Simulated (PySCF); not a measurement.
Here is a job for PySCF.
```python
from pyscf import gto, scf, mp

mol = gto.M(
    atom='''
C     0.255200    0.360500    1.252100
Si    1.347300   -0.249000   -0.203200
C    -0.259600   -0.389800   -1.242300
Si   -1.342500    0.281200    0.192500
H     0.505500    1.346900    1.631900
H     0.250600   -0.304700    2.112200
H     2.304600    0.741400   -0.698700
H     2.037500   -1.520200    0.036800
H    -0.274600    0.210000   -2.147900
H    -0.504300   -1.405000   -1.545600
H    -1.959900    1.582100   -0.071400
H    -2.360000   -0.653400    0.683600
''',
    basis='6-31g',
    charge=0,
    spin=2,
    verbose=4,
)

mf = scf.UHF(mol)
mf.kernel()

pt = mp.MP2(mf, frozen=11)
pt.kernel()
print('E(MP2) = %.10f' % pt.e_tot)
```

What does this run give for the SCF-reference dipole moment, SCF-reference HOMO energy, SCF-reference <S^2>, SCF-reference Mulliken (on the basis functions themselves) charges in atom order?


| Quantity | Value |
|---|---|
| SCF-reference dipole moment | 0.13 D |
| SCF-reference HOMO energy | -2.66 eV |
| SCF-reference <S^2> | 2.010 |
| SCF-reference Mulliken (on the basis functions themselves) charges in atom order | C1 -0.94, Si2 0.64, C3 -0.94, Si4 0.64, H5 0.25, H6 0.25, H7 -0.10, H8 -0.10, H9 0.25, H10 0.25, H11 -0.10, H12 -0.10 |

These values belong to the state on which the SCF converged, which isn't shown to be the lowest.
